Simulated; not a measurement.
`O/C=C(/F)Cl` and `F/C(Cl)=C\[SiH3]` differ in one atom or group (the configuration at the double bond changes too).

PBE0-D4/def2-TZVP geometries, multiplicity 1. Each molecule was computed in one conformer, which needn't be the lowest.

```tsv
property	`O/C=C(/F)Cl`
HOMO–LUMO gap (ωB97M-V/def2-TZVPP) / eV	11.68
size of the dipole moment (ωB97M-V/def2-TZVPP) / D	0.75
size of the dipole moment (B3LYP/def2-TZVPP) / D	0.76
HOMO energy (ωB97M-V/def2-TZVPP) / eV	-8.99
HOMO energy (B3LYP/def2-TZVPP) / eV	-6.57
HOMO–LUMO gap (B3LYP/def2-TZVPP) / eV	6.81
```

Question: Give the same properties after the change, and the shifts. (Best estimate.)

Answer: Computed: 
| property | `F/C(Cl)=C\[SiH3]` | shift |
| --- | --- | --- |
| HOMO–LUMO gap (ωB97M-V/def2-TZVPP) / eV | 11.16 | -0.52 |
| size of the dipole moment (ωB97M-V/def2-TZVPP) / D | 0.99 | 0.24 |
| size of the dipole moment (B3LYP/def2-TZVPP) / D | 1.00 | 0.24 |
| HOMO energy (ωB97M-V/def2-TZVPP) / eV | -9.89 | -0.90 |
| HOMO energy (B3LYP/def2-TZVPP) / eV | -7.49 | -0.92 |
| HOMO–LUMO gap (B3LYP/def2-TZVPP) / eV | 6.48 | -0.33 |

With PBE0 the HOMO falls by 0.95 eV and the LUMO falls by 1.31 eV, so the gap narrows by about 0.36 eV. PBE moves the HOMO by -1.05 eV and ωB97M-V by -0.90 eV. Dipoles are sizes alone; their direction can turn.

B3LYP here is the variant with VWN-RPA as its local correlation; programs differ in this.

Positive LUMOs are unbound, so they and the gaps depend on the basis.

Wall-clock times of runs on species here (7 to 9 atoms): PBE0-D4/def2-TZVPP single point (2 runs), 2.1 to 3.5 s each on 2 to 4 threads; wB97M-V/def2-TZVPP single point (2 runs), 8 to 13 s each on 2 to 4 threads; PBE0-D4/def2-TZVP relaxation (2 runs), 20 to 29 s each on 2 to 4 threads; PBE0-D4/def2-TZVP vibrational analysis, 2.1 min on 2 threads. They ran on Arm Neoverse V1 or Arm Neoverse V2. The hosts were shared with other jobs. The program was a development build.
